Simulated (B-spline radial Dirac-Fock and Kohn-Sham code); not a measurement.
**X-ray form factors of hassium in several charge states**

These are calculated numbers from an atomic code on a B-spline grid; the model is relativistic Hartree-Fock (Dirac-Fock) wave functions, averaged over the configuration.

Configurations: Hs⁸⁴⁺ [Ar] 3d6; Hs⁸⁶⁺ [Ar] 3d4; Hs⁸⁸⁺ [Ar] 3d2; Hs⁹⁰⁺ [Ne] 3s2 3p6. The first column is f₀ of Hs⁸⁴⁺, the others are differences from it.

```tsv
s (Å⁻¹)	Hs⁸⁴⁺	Δ Hs⁸⁶⁺	Δ Hs⁸⁸⁺	Δ Hs⁹⁰⁺
0	24.000	-2.000	-4.000	-6.000
0.1	23.984	-1.998	-3.996	-5.994
0.2	23.935	-1.991	-3.983	-5.975
0.3	23.854	-1.981	-3.962	-5.944
0.4	23.742	-1.966	-3.932	-5.901
0.5	23.599	-1.946	-3.895	-5.845
0.7	23.223	-1.896	-3.797	-5.701
0.9	22.734	-1.832	-3.670	-5.514
1.1	22.145	-1.754	-3.517	-5.288
1.4	21.098	-1.617	-3.247	-4.890
```
